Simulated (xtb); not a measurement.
xtb input:

```bash
xtb mol.xyz --gfn 2 --ohess tight --chrg 0 --uhf 0
```
mol.xyz:
```
9

C     -1.22033276     0.04348967    -0.02868552
C      0.24640617     0.41038991    -0.03058912
C      1.23954455    -0.48218578     0.05755958
Cl     2.85252027     0.02444791     0.10484348
H     -1.69313177     0.44363335    -0.97798319
H     -1.73601307     0.55273449     0.82388201
H     -1.36358932    -1.00503769     0.06288781
H      0.46074544     1.49605063    -0.14566083
H      1.09607525    -1.50926023     0.15084444
```

**Question.** What final total energy does it print?

**Answer.** -13.49307 Eh (GFN2-xTB).
